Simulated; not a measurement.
C3H12BNSi (`BN(C)[SiH](C)C`), relaxed with RKS PBE-D4/def2-SVP from a rough embedded geometry. The force threshold is 0.03 eV/Å; the program also tests the step.

Total charge 0; spin multiplicity 1.

Start:

```xyz
18

B     1.742   -1.220    0.598
N     0.985    0.087    0.528
C     1.806    1.001   -0.217
Si   -0.575   -0.114   -0.354
C    -1.499    1.424   -0.588
C    -1.671   -1.335    0.664
H     1.960   -1.670    1.705
H     2.017   -1.811   -0.327
H     1.365    2.043   -0.220
H     2.820    1.179    0.302
H     2.023    0.678   -1.251
H    -0.300   -0.763   -1.649
H    -1.638    1.889    0.438
H    -0.911    2.064   -1.235
H    -2.477    1.216   -1.018
H    -1.837   -0.889    1.693
H    -1.180   -2.307    0.774
H    -2.629   -1.472    0.156
```

```
         step  energy (eV)  largest force (eV/Å)  largest move (Å)
            1  -13332.5196                 3.576             0.000
            2  -13332.9520                 1.318             0.198
            3  -13333.1460                 0.634             0.198
            4  -13333.3349                 0.624             0.200
            5  -13333.5380                 0.679             0.197
            6  -13333.7242                 0.711             0.191
            7  -13333.8914                 0.677             0.193
            8  -13334.0275                 0.615             0.194
            9  -13334.1407                 0.448             0.200
           10  -13334.2300                 0.337             0.200
           11  -13334.2918                 0.205             0.200
           12  -13334.3287                 0.127             0.200
           13  -13334.3462                 0.039             0.173
           14  -13334.3505                 0.141             0.129
           15  -13334.3515                 0.201             0.077
           16  -13334.3534                 0.202             0.044
           17  -13334.3565                 0.056             0.046
           18  -13334.3586                 0.059             0.092
           19  -13334.3598                 0.065             0.137
           20  -13334.3606                 0.062             0.010
           21  -13334.3612                 0.017             0.028
           22  -13334.3617                 0.037             0.052
23 (rejected)  -13334.3563                 0.225             0.188
           24  -13334.3620                 0.031             0.085
           25  -13334.3621                 0.016             0.008
```

End:

```xyz
18

B     1.581   -0.806    1.145
N     1.068   -0.111    0.035
C     1.923    0.753   -0.785
Si   -0.661   -0.185   -0.463
C    -1.461    1.501   -0.178
C    -1.592   -1.540    0.444
H     0.848   -1.510    1.816
H     2.765   -0.696    1.422
H     1.603    1.817   -0.733
H     2.970    0.693   -0.432
H     1.894    0.452   -1.856
H    -0.645   -0.467   -1.947
H    -1.471    1.752    0.903
H    -0.924    2.310   -0.714
H    -2.509    1.499   -0.540
H    -1.657   -1.333    1.531
H    -1.107   -2.527    0.310
H    -2.624   -1.603    0.041
```

It took 48 s on 4 threads of an Arm Neoverse V2 on a shared host, with 0.21 GiB of host memory at the peak.
